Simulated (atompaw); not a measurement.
## Building the PAW (atompaw) potential for terbium (PBE, scalar-relativistic).

The input file (atompaw 4.2.0.5):

```
Tb 65
GGA-PBE scalarrelativistic loggrid 2001 logderivrange -8 5 326
6 6 5 4 0 0
6 0 0
6 1 0
5 2 0
4 3 8
0 0 0
c
c
c
c
v
v
c
c
c
v
v
c
c
v
c
2
2.75 2.65 2.20 1.80
n
n
y
-0.6
n
bloechl sinc
3 -0.5 vpsmatchnc
PWSCFOUT
UPFDX 0.0125d0 UPFXMIN -7.d0 UPFZMESH 65.d0
END
```

Command:

```bash
atompaw < Tb.input > Tb.log
```

The program printed (summary file):

```
[... start of the log left out ...]

 Radial integration grid is logarithmic
 r0 =   1.0423744E-04 h =   6.7754336E-03   n =      2001 rmax =   8.0000000E+01

 Scalar relativistic calculation

 SCatom converged in   4 iterations
   nz     =  65.00
   delta  =       3.326762593659E-16

 Valence Electron Orbital energies:
  n  l      occupancy      energy
   5  0      2.0000000E+00 -5.6216541E+00
   6  0      0.0000000E+00 -1.6769977E+00
   5  1      6.0000000E+00 -3.8764521E+00
   6  1      0.0000000E+00 -1.2712141E+00
   5  2      0.0000000E+00 -1.8212873E+00

 Total energy
   Total                    :   -23414.72233962568134
   Valence                  :     -568.71218779351238

 PAW parameters:
       lmax =            2
         rc =    2.7582589520982159
        irc =         1504
   rc_shape =    2.6663785307907548
    rc_vloc =    2.2056028872107167
    rc_core =    1.8121301924944140

iter nodes cp cpmin cpmax 999 0 -5.3040944E+01 -1.0000000E+02 -5.2267830E+01
iter nodes del 999 0 1199.1721020907589
bsolv iter cp 1000 -52.907094370473104
iter nodes cp cpmin cpmax 1000 0 -5.2907094E+01 -1.0000000E+02 -5.2267830E+01
iter nodes del 1000 0 1195.9750096072046
terminating projector 1000
```

The run stopped because the iteration for the Blöchl projector did not settle.

The run took about 18 s on one core of a shared server CPU.
